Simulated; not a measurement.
Trial structure: SiH(Me)3 (intended: SMILES C[SiH](C)C), reference geometry (rough xTB geometry).

```xyz
14

Si     0.0606     0.2238     0.4637
C     -0.9232     1.3875    -0.6772
C      1.7722    -0.1186    -0.2928
C     -0.8884    -1.4131     0.6701
H      0.2312     0.8607     1.7841
H     -1.0807     0.9475    -1.6584
H     -1.9012     1.6125    -0.2610
H     -0.4043     2.3305    -0.8209
H      2.3639    -0.7681     0.3456
H      1.6943    -0.6004    -1.2646
H      2.3324     0.8014    -0.4312
H     -1.0095    -1.9284    -0.2791
H     -1.8802    -1.2462     1.0797
H     -0.3671    -2.0891     1.3421
```
Charge 0, spin multiplicity 1.

Problem. What does the optimisation end at, by PBE0/def2-TZVP, restricted as run?

Solution. After 5 energy evaluations the energy has fallen by 0.84 kcal/mol and the intended bonds are there. The end point (C3v): minimum.

Final geometry:
Bonds (Å): Si1–C2 1.875, Si1–C3 1.875, Si1–C4 1.875, Si1–H5 1.494, C2–H6 1.094, C2–H7 1.093, C2–H8 1.093, C3–H9 1.093, C3–H10 1.094, C3–H11 1.093, C4–H12 1.094, C4–H13 1.093, C4–H14 1.093; angles (°): C2–Si1–C3 110.5, C2–Si1–C4 110.4, C2–Si1–H5 108.5, C3–Si1–C4 110.4, C3–Si1–H5 108.5, C4–Si1–H5 108.5, Si1–C2–H6 111.0, Si1–C2–H7 111.1, Si1–C2–H8 111.1, H6–C2–H7 107.8, H6–C2–H8 107.8, H7–C2–H8 107.8, Si1–C3–H9 111.1, Si1–C3–H10 111.0, Si1–C3–H11 111.1, H9–C3–H10 107.8, H9–C3–H11 107.8, H10–C3–H11 107.8, Si1–C4–H12 111.0, Si1–C4–H13 111.1, Si1–C4–H14 111.1, H12–C4–H13 107.8, H12–C4–H14 107.8, H13–C4–H14 107.8.

Bonds are judged by distance (1.2 times the sum of covalent radii, 1.32 for bridging hydrogen, 1.5 where pieces are held stiffly; atoms across a flat four-ring of two O, N, S or halogen bridges, and doubly bridged s-block atoms, are not joined).
